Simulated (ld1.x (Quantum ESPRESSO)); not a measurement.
PBE ultrasoft dataset for phosphorus, scalar-relativistic all-electron reference.

ld1.x (Quantum ESPRESSO) 7.5 input, shortened:

```
&input
   title='P', zed=15., rel=1, dft='PBE', iswitch=3,
   config='[Ne] 3s2 3p2'
 /
 &inputp
   pseudotype=3, tm=.true., lloc=-2, rcloc=1.50,
   nlcc=.true., rcore=1.00,
   which_augfun='PSQ', rmatch_augfun=1.55
 /
4
3S  1  0   2.00   0.00  1.45  1.55  0.0
3S  1  0   0.00  -0.45  1.45  1.55  0.0
3P  2  1   2.00   0.00  1.35  1.85  0.0
3P  2  1   0.00   2.35  1.35  1.85  0.0
 &test
   configts(1)='3s2 3p2'
 /
```

All-electron outer shells of the reference configuration (PBE, scalar-relativistic, ld1.x):

```tsv
shell	level (eV)	outermost node (bohr)	outermost maximum (bohr)
3s	-23.29	0.65	1.56
3p	-14.22	0.64	1.76
```

Question: Does this generation succeed?

Answer: No. ld1.x (Quantum ESPRESSO) 7.5 stopped with "compute_q_3bess: problem with the q_i coefficients": no Bessel wave vectors were found for the pseudised augmentation function at its matching radius. Before that it printed "qmax not found".

Run time: the run behind this lasted 0.58 s of wall time on one thread (processor not recorded).
